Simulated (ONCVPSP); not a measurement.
## Before and after: ONCV potential for Ac (Z = 89)

Ac (Z = 89), optimised norm-conserving Vanderbilt (ONCV), made with ONCVPSP 4.0.1 (PBE, scalar-relativistic). Core [Xe] 4f14 5d10, reference 6s2 6p6 6d1 7s1.75 7p0.25. Waves: 6s+7s: rc 2.95 bohr, ncon 4, nbas 8, qcut 4 1/bohr, 2 projectors; 6p+7p: rc 3.35 bohr, ncon 5, nbas 9, qcut 4.8 1/bohr, 2 projectors; 6d: rc 4.00 bohr, ncon 4, nbas 9, qcut 4.3 1/bohr, 2 projectors, debl 1.2 Ha; f scattering state at 0.1 Ha: rc 3.45 bohr, ncon 4, nbas 7, qcut 3.8 1/bohr, 2 projectors, debl 3.8 Ha. Local part: polynomial inside 2.55 bohr (lpopt 5, dvloc0 0 Ha). Core correction: polynomial model core, fcfact 0.65.

In the f channel the program set the typed energies aside and used -0.010, 3.790 Ha.

Change: fully relativistic. In the f channel the program set the typed energies aside and used -0.000, 3.800 Ha (j = l + 1/2; the other j can differ).

Cutoffs: the cutoffs (Ha) at which the residual kinetic energy of the hardest occupied pseudo-wave falls to 1 and 0.1 mHa per electron; they do not see the model core or the augmentation charge, which bear on the density cutoff. Errors are all-electron minus pseudo energies relative to the spin-unpolarised reference configuration.

Question: How do hardness, ghosts and transferability respond?

Answer: The potential gets harder (5.0 Ha and 7.7 Ha → 5.7 Ha and 8.1 Ha); of the 4 tests that both files solve, the error grows in 1 and shrinks in 2 by more than 15 % and 0.3 meV (median size 3.8 → 4.6 meV); neither file shows a bound ghost.

```csv
quantity,base,changed
"cutoff, loose",5.0 Ha,5.7 Ha
"cutoff, tight",7.7 Ha,8.1 Ha
loose cutoff by channel,"s 5.0 Ha, p 4.2 Ha, d 4.1 Ha","s 5.0 Ha, p 5.7 Ha, d 4.2 Ha"
bound ghosts,none,none
GHOST(+) flags under 300 eV,none,none
"error for 6s2 6p6 6d1 7s2 7p0, meV [ΔE -0.69 → -0.68 eV]",0.0,-0.1
"error for 6s2 6p6 6d1 7s1 7p0, meV [ΔE 5.56 → 5.58 eV]",-2.8,-1.1
"error for 6s2 6p6 6d1 7s0 7p0, meV [ΔE 16.81 eV]",-13,-8.5
"error for 6s2 6p6 6d0 7s2 7p1, meV [ΔE 0.73 → 0.67 eV]",-4.8,-8.1
s: phases at 2.99 bohr within 0.05 rad from the reference energy up to (Ha; the scan ends near 5),2.2,2.2
"rms error of d²Exc/dni dnj with the model core, mHa",1.37,1.62
```

Base: The cutoffs count occupied waves only; projector 2 of the f channel, the hardest unoccupied one, needs 22 Ha at the loose tolerance. Changed file: The cutoffs count occupied waves only; projector 2 of the f channel, the hardest unoccupied one, needs 22 Ha at the loose tolerance.

Timing: of two timed runs behind this, the shorter took 6 s of wall time and the longer 9.9 s, on one thread (processor not recorded).
